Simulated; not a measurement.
Species: Ge3+. Configuration: [Ar] 3d10 4s1.

Method: non-relativistic Kohn-Sham, exchange-only LDA, spin-polarised, spherical densities, point nucleus; open shells are filled with parallel spins first; computed with a radial shooting solver on a logarithmic mesh with Libxc functionals.

Energy parts (eV):
total: -56299.412
kinetic: 56299.412
electron-nucleus: -133970.922
Hartree: 23335.145
exchange: -1963.048

Orbitals (lengths in bohr, moments of r in powers of bohr; r(max) is where P^2 peaks; r(90%) holds 90 % of the orbital's charge):
orbital,occ.,eigenvalue (eV),r(90%),<r^2>,<r^4>,r(max)
1s up,1,-10815.40,0.0853,0.003076,0.00002405,0.03163
1s down,1,-10815.31,0.0853,0.003076,0.00002405,0.03163
2s up,1,-1366.599,0.331,0.05405,0.005040,0.1798
2s down,1,-1366.572,0.331,0.05405,0.005040,0.1798
2p up,3,-1221.441,0.302,0.04207,0.003547,0.1427
2p down,3,-1221.404,0.302,0.04207,0.003547,0.1427
3s up,1,-194.2016,0.953,0.4676,0.3532,0.5523
3s down,1,-194.0902,0.951,0.4665,0.3508,0.5522
3p up,3,-146.1361,1.00,0.5016,0.4376,0.5471
3p down,3,-145.9928,1.00,0.4995,0.4319,0.5470
3d up,5,-62.3184,1.23,0.6729,1.068,0.5007
3d down,5,-62.0059,1.21,0.6552,0.9937,0.5000
4s up,1,-39.8943,2.74,3.984,23.96,1.655
4s down,0,-37.3402,2.74,3.953,23.96,1.632
4p up,0,-30.0681,3.17,5.250,42.34,1.881
4p down,0,-27.4264,3.22,5.356,45.23,1.861
4d up,0,-16.7059,4.51,10.52,173.4,2.652
4d down,0,-14.6207,4.92,12.27,242.2,2.792
4f up,0,-8.7969,7.21,26.63,1110,4.172
4f down,0,-7.9521,8.18,34.86,1845,4.920
5s up,0,-15.6970,5.81,18.70,493.2,3.899
5s down,0,-14.6212,6.09,20.57,596.6,4.049

The highest occupied level is 4s up at -39.894 eV. Summed over all electrons, <r^2> = 14.93 bohr^2, which gives a Langevin (diamagnetic) susceptibility term of -11.8 x 10^-6 cm^3/mol. Virial ratio -V/T = 2.00000. The spin density at the nucleus is 16.45 e/bohr^3 (1s 0.10, 2s 0.05, 3s -0.17, 4s 16.47), a Fermi contact field of 862 T.

The calculation behind this took 4 s (wall time) on one thread (processor not recorded).
